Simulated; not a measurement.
Values are calculated unless marked as measured or tabulated.
Species: Bk I. Configuration: [Rn] 5f8 6d3 (not the ground configuration).

Code: a radial shooting solver on a logarithmic mesh with Libxc functionals. Model: Dirac Kohn-Sham, BLYP, spin-unpolarised, spherical densities, finite nucleus; open shells are shared between the two j in proportion to 2j + 1; Fermi nuclear charge, rms radius 5.82 fm (estimated from 0.836 A^(1/3) + 0.57 fm).

Energy parts (eV):
part                       energy
total                  -876209.98
kinetic                1104837.81
electron-nucleus      -2290705.00
Hartree                 324076.10
exchange-correlation    -14418.88

Orbitals (lengths in bohr, moments of r in powers of bohr; <r^-3> diverges for s and p1/2; r(90%) holds 90 % of the orbital's charge):
orbital     occ.  eigenvalue (eV)      <r^2>  r(90%)  <r^-3>   <1/r>  small-component weight
1s1/2          2        -131712.8  0.0002249  0.0235       -   135.0                1.44e-01
2s1/2          2        -25110.16   0.003282  0.0827       -   34.58                3.44e-02
2p1/2          2        -24291.55   0.002229  0.0712       -   34.61                3.46e-02
2p3/2          4        -19294.35   0.003387  0.0857   42910   24.24                2.86e-02
3s1/2          2        -6447.241    0.02127   0.201       -   12.50                1.19e-02
3p1/2          2        -6066.094    0.01897   0.193       -   12.43                1.19e-02
3p3/2          4        -4898.783    0.02503   0.220   10900   9.677                1.01e-02
3d3/2          4        -4293.616    0.01865   0.196    1950   9.582                9.99e-03
3d5/2          6        -4064.217    0.02024   0.203    1452   9.059                9.56e-03
4s1/2          2        -1694.311    0.09753   0.421       -   5.367                4.41e-03
4p1/2          2        -1518.196    0.09651   0.422       -   5.262                4.31e-03
4p3/2          4        -1205.764     0.1228   0.475    2961   4.319                3.62e-03
4d3/2          4        -925.5813     0.1205   0.478   503.1   4.144                3.41e-03
4d5/2          6        -869.2278     0.1286   0.494   363.8   3.960                3.25e-03
4f5/2          6        -500.1674     0.1186   0.491   92.83   3.713                2.91e-03
4f7/2          8        -484.8340     0.1224   0.499   86.24   3.644                2.84e-03
5s1/2          2        -386.7726     0.4049   0.848       -   2.422                1.49e-03
5p1/2          2        -315.3242     0.4339   0.883       -   2.312                1.39e-03
5p3/2          4        -236.5328     0.5523   0.997   743.1   1.954                1.14e-03
5d3/2          4        -131.4401     0.6772    1.12   107.2   1.736                9.36e-04
5d5/2          6        -119.6700     0.7265    1.16   76.19   1.664                8.81e-04
5f5/2    3.42857          -6.9321      1.719    1.89   9.887   1.142                4.49e-04
5f7/2    4.57143          -5.3875      1.867    1.98   8.859   1.106                4.26e-04
6s1/2          2         -56.1613      1.954    1.88       -   1.017                3.66e-04
6p1/2          2         -34.9316      2.450    2.13       -  0.9017                2.93e-04
6p3/2          4         -22.3656      3.439    2.54   109.9  0.7420                2.08e-04
6d3/2        1.2          -1.6733      13.66    5.49   4.947  0.4077                6.02e-05
6d5/2        1.8          -1.1818      17.74    6.31   2.914  0.3646                4.76e-05

The highest occupied level is 6d5/2 at -1.182 eV. Summed over all electrons, <r^2> = 100.5 bohr^2, which gives a Langevin (diamagnetic) susceptibility term of -79.6 x 10^-6 cm^3/mol.

Run time: the calculation behind this took 0.4 s of wall time on one thread (processor not recorded).
